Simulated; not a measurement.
Ne III, 8 electrons, occupied as [He] 2s2 2p4 (the NIST ground configuration).

Method: non-relativistic Kohn-Sham, LDA (Slater exchange, Perdew-Wang correlation), spin-polarised, spherical densities, point nucleus; open shells are filled with parallel spins first; computed with a radial shooting solver on a logarithmic mesh with Libxc functionals.

Energy parts (eV):
total: -3425.550
kinetic: 3414.487
electron-nucleus: -7944.205
Hartree: 1390.692
exchange-correlation: -286.524

Orbitals (lengths in bohr, moments of r in powers of bohr):
orbital  occ.  eigenvalue (eV)     <r^4>    <r^2>   <1/r>
1s up       1        -875.9173  0.003026  0.03410   9.555
1s down     1        -873.5634  0.002994  0.03393   9.572
2s up       1         -79.3738     1.251   0.8215   1.762
2s down     1         -74.9530     1.362   0.8526   1.729
2p up       3         -56.8909     1.460   0.8112   1.654
2p down     1         -52.1984     1.709   0.8700   1.614
3s up       0         -16.3614     113.0    8.451  0.5099
3s down     0         -15.8084     125.5    8.916  0.4955
3p up       0         -12.1454     206.4    11.21  0.4405
3p down     0         -11.6911     236.4    12.03  0.4268
3d up       0          -7.3566     607.3    18.44  0.3095
3d down     0          -7.1846     684.5    19.72  0.2965

The highest occupied level is 2p down at -52.198 eV. Spin moment in Bohr magnetons: 2. For comparison, the ionisation energy in NIST's Atomic Spectra Database is 63.423 eV (measured). In exact Kohn-Sham theory the highest level is minus the ionisation energy, but local and semilocal functionals leave it too shallow, through self-interaction and a potential that decays too fast; potentials with the right tail come closer. The density falls to 0.001 e/bohr^3 at r = 2.37 bohr.

Timing: the run behind this needed 0.09 s of wall time on one thread (processor not recorded).
